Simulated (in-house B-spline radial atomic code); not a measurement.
**How G0W0 and RPA depend on the start: Ra VI (Ra5+)**

Configuration [Xe] 4f14 5d10 6s2 6p3, highest spin. Computed with an all-electron radial atomic-structure program (B-spline basis): all electrons, scalar-relativistic (spin-free one-electron X2C), finite nucleus, each spin shell either full or empty, empty states to l = 9 with an (l + 1/2)⁻⁴ tail; G0W0 by contour deformation at full frequency.

Without the two-electron picture change, the correlation of inner shells comes somewhat too large for so heavy an element.

Spin-orbit coupling, left out, splits p levels strongly here.

```tsv
start	mean-field 6p up (eV)	G0W0 (eV)	QP weight	RPA correlation (Eh)
Hartree-Fock	-68.35	-69.22	0.973	-7.1562
LDA VWN5	-62.79	-68.95	0.948	-7.595
PBE	-62.65	-68.94	0.947	-7.5892
PBE0	-64.33	-69.02	0.958	-7.4722
r2SCAN	-63.24	-69.02	0.953	-7.5106
HSE06	-63.83	-69.02	0.956	-7.4799
B3LYP (VWN-RPA)	-63.85	?	?	?
SCAN	-63.35	-69.01	0.954	-7.5158
TPSS	-62.72	-68.99	0.949	-7.5709
BHandHLYP	-65.66	-69.10	0.965	-7.3624
CAM-B3LYP	-65.62	-69.09	0.964	-7.4561
LC-wPBE	-67.25	-69.10	0.968	-7.4712
wB97X	-66.50	-69.05	0.967	-7.4399
PBEsol	-62.71	-68.94	0.948	-7.5916
BLYP	-62.33	-68.96	0.947	-7.5904
r2SCAN0	-64.75	?	?	?
LDA exchange-only	-61.62	-69.01	0.945	-7.5934
```

(1) What G0W0 level, weight and RPA correlation energy follow from the B3LYP (VWN-RPA) start?

(2) What G0W0 level, weight and RPA correlation energy follow from the r2SCAN0 start?

(3) How much of the dependence on the start does G0W0 remove?

Answers

(1) G0W0 level -69.03 eV, weight 0.956, RPA correlation -7.4965 hartree.

(2) G0W0 level -69.07 eV, weight 0.961, RPA correlation -7.4184 hartree.

(3) The mean-field levels span 6.73 eV and the G0W0 levels 0.275 eV. Against 64 ± 2 eV (NIST, tabulated theory) the G0W0 removal energies are off by +4.94 to +5.22 eV, with spin-orbit coupling, Breit and QED terms left out.

Run times: 14 timed runs behind this took 13 to 18 s of wall time each (median 16 s), on one thread (processor not recorded).
